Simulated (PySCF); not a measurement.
Predicted microwave data (PBE0/pcSseg-1 in PySCF (dipole) on a GFN2-xTB geometry, gas phase) for one isomer of C5H11FN2Si2:

```
Rotational constants : A = 1026, B = 827.2, C = 530.6 MHz
Dipole components    : |μa| = 2.10 D, |μb| = 2.02 D, |μc| = 0.01 D
Inertial defect      : -150.99 u·Å²
κ                    : 0.20
```

Question: Which candidate fits, each taken in the one conformer that was computed?
A. `[CH3:1][SiH:2]([CH3:3])[n:4]1[n:5][c:6]([F:7])[cH:8][c:9]1[SiH3:10]` with C1–Si2–N4–N5 81°
B. `[N:1]#[C:2][CH2:3][Si@@H:4]([NH:5][SiH3:6])[C:7]1([F:8])[CH2:9][CH2:10]1` with C2–C3–Si4–N5 52°, C3–Si4–N5–Si6 147°, C3–Si4–C7–F8 -52°

Answer: A. It is C[SiH](C)n1nc(F)cc1[SiH3], an asymmetric top, point group C1. The candidates at the same level (rigid rotor, commonest isotopes):

```
                      SMILES  A (MHz)  B (MHz)  C (MHz)  μa (D)  μb (D)  μc (D)  Δ (u·Å²)  point group           rotor
   C[SiH](C)n1nc(F)cc1[SiH3]     1026    827.2    530.6    2.10    2.02    0.01   -150.99           C1  asymmetric top
N#CC[Si@@H](N[SiH3])C1(F)CC1     1130    731.3    510.1    3.56    0.98    0.70   -147.65           C1  asymmetric top
```

`N#CC[Si@@H](N[SiH3])C1(F)CC1` has B 12 % too low. No structure here is proved a minimum.

Of two timed runs behind this (PBE0/pcSseg-1 NMR shielding; inputs of 21 atoms), the shorter needed 52 s of wall time and the longer 2 min, on one thread of Arm Neoverse N1 or Arm Neoverse V1. The hosts were shared, so the times are rough.
